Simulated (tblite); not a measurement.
Compound: C7H16NP.
Numbering: `[CH3:1][CH2:2][N:3]([CH2:4][CH3:5])[P:6]1[CH2:7][C@H:8]1[CH3:9]` (hydrogens: H10, H11, H12 on C1; H13, H14 on C2; H15, H16 on C4; H17, H18, H19 on C5; H20, H21 on C7; H22 on C8; H23, H24, H25 on C9)

Structure used (GFN2-xTB), in Å, numbered top down from 1:
```
atom  x, y, z in Å
C1    -2.217    1.903    0.671
C2    -1.353    1.326   -0.452
N3    -0.529    0.186   -0.087
C4    -1.259   -1.030    0.250
C5    -1.722   -1.762   -1.007
P6     0.816    0.558    0.945
C7     2.031    0.971   -0.391
C8     2.082   -0.465    0.044
C9     3.302   -0.960    0.779
H10   -2.700    2.817    0.334
H11   -1.593    2.132    1.533
H12   -2.990    1.202    0.976
H13   -0.671    2.106   -0.805
H14   -1.989    1.033   -1.292
H15   -0.573   -1.679    0.804
H16   -2.123   -0.834    0.896
H17   -2.165   -2.717   -0.733
H18   -2.466   -1.182   -1.546
H19   -0.879   -1.941   -1.668
H20    1.626    1.187   -1.370
H21    2.862    1.601   -0.104
H22    1.660   -1.178   -0.656
H23    3.628   -0.225    1.512
H24    3.092   -1.894    1.297
H25    4.120   -1.133    0.078
```

Level: GFN2-xTB in tblite, geometry and Hessian alike; calculated harmonic values, unscaled, isolated species. The method is semi-empirical: single wavenumbers can be off by several per cent or more. One conformer, not necessarily the lowest.

Harmonic wavenumbers (cm⁻¹): 27.5, 55.1, 74.7, 116.4, 144.8, 176.6, 194.5, 212.5, 255.4, 263.3, 295.7, 322.5, 389.2, 408.6, 496.4, 655.0, 668.1, 678.5, 806.0, 810.9, 821.2, 884.7, 925.8, 946.6, 963.0, 975.3, 989.7, 1053.8, 1073.9, 1076.8, 1080.7, 1100.4, 1154.2, 1165.3, 1183.5, 1192.1, 1264.0, 1289.8, 1309.0, 1332.0, 1346.3, 1398.5, 1400.3, 1404.2, 1410.2, 1469.5, 1477.1, 1492.0, 1492.4, 1493.7, 1495.2, 1499.9, 1503.4, 2896.7, 2937.1, 2943.8, 2949.8, 2990.3, 3007.6, 3015.4, 3019.8, 3026.5, 3033.2, 3035.9, 3039.6, 3042.3, 3045.1, 3046.0, 3065.3.

A = 2010, B = 917.7, C = 731.3 MHz; mass 145.102 u (most abundant isotopes); point group C1, symmetry number 1.

**Question.** Zero-point energy?

**Answer.** ½Σν̃ = 47905 cm⁻¹ = 136.97 kcal/mol.

**Question.** What is S at 400 K and 1 bar for an ideal gas of classical rigid rotors and harmonic oscillators?

**Answer.** Translation 42.31, rotation 30.73, vibration 51.83: S = 124.9 cal/(mol K).

**Question.** And Cp and H(400 K) − H(0)?

**Answer.** Cp = 58.39 cal/(mol K), of which vibrations give 50.44 (their classical limit is 69 R = 137.1); H(400 K) − H(0) = 13.56 kcal/mol without the zero-point energy, 10.38 from vibrations.

**Question.** Blend soft modes into free rotors: weight 1/[1 + (100 cm⁻¹/ν̃)⁴] for the oscillator and the rest for a rotor with moment μB/(μ + B), μ = h/(8π²ν), B = 10⁻⁴⁴ kg m². What vibrational entropy results?

**Answer.** 47.05 cal/(mol K) in place of 51.83, which changes −T·S at 400 K by +1.91 kcal/mol.

**Question.** Which modes carry the vibrational entropy at 400 K?

**Answer.** 27.5 cm⁻¹: 6.59; 55.1 cm⁻¹: 5.21; 74.7 cm⁻¹: 4.60; 116.4 cm⁻¹: 3.73; 144.8 cm⁻¹: 3.31; 176.6 cm⁻¹: 2.92 cal/(mol K); the other 63 give 25.47 together.

Hindered rotation and anharmonicity are outside this model. Other conformers, if any are populated, would add a mixing term that is left out. The structure is chiral; the term R ln 2 for an equal mix with its mirror image is left out.
